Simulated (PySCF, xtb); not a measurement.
C3H3F3, SMILES F/C=C\C(F)F. The values are those of a single conformer.

Harmonic wavenumbers (cm⁻¹) from GFN2-xTB (xtb 6.7.1) at its own minimum, in rising order: 39, 177, 235, 405, 506, 527, 656, 803, 865, 975, 1011, 1072, 1105, 1188, 1251, 1251, 1321, 1719, 2908, 3086, 3128.

Question: What does PBE0-D3(BJ)/def2-SVP run with PySCF 2.14.0 give at its own minimum? (The exact figures need the calculation; the answer reports its results.)

Answer: 54, 185, 254, 443, 573, 574, 711, 805, 966, 1024, 1143, 1162, 1169, 1262, 1354, 1389, 1467, 1790, 3119, 3226, 3246. Paired by order, the mean absolute difference is 80 cm⁻¹ and the zero-point energies are 34.6 and 37.0 kcal/mol.
